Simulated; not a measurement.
Consider the ligand exchange at a Ga–N bond: `C[NH][Ga]([CH3])[CH3]` + `[CH3][Ga]([CH3])[OH]` → `[CH3][Ga]([CH3])[O][Ga]([CH3])[CH3]` + CH₃NH₂.

Program: an electronic-structure code. Geometries: PBE0-D4/def2-TZVP. ΔE: electronic, gas phase. CCSD(T)/CBS is the MP2 limit (def2-TZVPP, def2-QZVPP) plus CCSD(T) − MP2 in def2-TZVPP, frozen cores. DFT in def2-TZVPP. For Ga outer-core shells are correlated without core-valence functions, which leaves a few kJ/mol of doubt a bond. Scalar relativity is left out up to krypton. Each species was taken in one conformer, which may not be the lowest.

CCSD(T)/CBS gives -5.4 kcal/mol.

Another level gave -5.6 kcal/mol. Which?
A. PBE/def2-TZVPP
B. BHLYP-D4/def2-TZVPP
C. r2SCANh/def2-TZVPP
D. LDA (SPW92)/def2-TZVPP

C. r2SCANh -5.6, BHLYP-D4 -7.6, LDA (SPW92) -2.8, PBE -4.4 kcal/mol.

Largest T1 diagnostic among the species: 0.013.

Leaving LDA and LC-ωPBE aside and taking each functional with its dispersion term where it has one, the values, not all of them listed here, spread over 2.6 kcal/mol, from BHLYP-D4 to PBE-D4. LDA lies +1.5 kcal/mol from PBE without D4. At CCSD(T), def2-SVP lies −2.1 kcal/mol from the extrapolated value and def2-TZVPP −1.1 kcal/mol. In def2-TZVPP, CCSD(T) changes the Hartree–Fock value by +1.5 kcal/mol (the triples alone add −0.1 kcal/mol) and MP2 changes it by +1.4 kcal/mol.

CCSD(T)/CBS has its own doubt, a few kJ/mol and more with outer-core shells, so smaller differences from it don't rank the levels.

Wall times of runs on species here (7 to 19 atoms): PBE-D4/def2-TZVPP single point (4 runs), 1.1 to 6 s each on 2 to 5 threads, plus one NVIDIA H100 GPU for 2 of the runs; PBE0-D4/def2-TZVP vibrational analysis (3 runs), 25 s to 2.1 min each on 2 to 4 threads, plus one NVIDIA H100 GPU for one of the runs. The processor was AMD EPYC 7R13 (where recorded). Some hosts and some GPUs were shared, so the times are rough. The program was a development build.
